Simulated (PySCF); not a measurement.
Species: Co(SiH3)(CO)4, C4H3CoO4Si (singlet state).
Bonds: Co1–Si2, Co1–C6, Co1–C8, Co1–C10, Co1–C12, C6–O7, C8–O9, C10–O11, C12–O13. Hydrogens: H3, H4, H5 on Si2.

Computed, not measured: PySCF 2.14.0, PBE0-D3(BJ)/def2-SVP geometry optimisation, gas phase.

(1) What internal coordinates does the optimisation give?

Results:

(1) 
```
                   bond  length (pm)
                Co1–Si2        232.8
Co1–C6 and 3 like bonds        177.4
 Si2–H3, Si2–H4, Si2–H5        149.6
 C6–O7 and 3 like bonds        114.1
```

Bonds in one row agree within 1 pm and their mean is given. A selection of angles:
```
      angle  degrees
 Si2–Co1–C6    179.9
 Si2–Co1–C8     82.6
Si2–Co1–C10     82.4
  C6–Co1–C8     97.3
 C8–Co1–C10    118.8
C10–Co1–C12    117.5
 Co1–Si2–H3    111.1
  H3–Si2–H4    107.8
  Co1–C6–O7    179.8
```

All 4 C–O bonds measure 1.138 to 1.142 Å. Si2 (silicon bonded to Co and 3 H) is tetrahedral (angles from 107.8° to 111.1°). Co1 (cobalt bonded to 4 C and Si) is trigonal bipyramidal (τ5 = (β − α)/60° = 1.02 from the two widest angles, 179.9° and 118.8° (0 for a square pyramid, 1 for a trigonal bipyramid)).

No frequency check.

Time and hardware: the PBE0-D3(BJ)/def2-SVP geometry optimisation behind this (13 atoms in its input) needed 3.1 min of wall time on one thread of Arm Neoverse V1, with a peak memory of 0.76 GiB. The host was shared with other jobs.
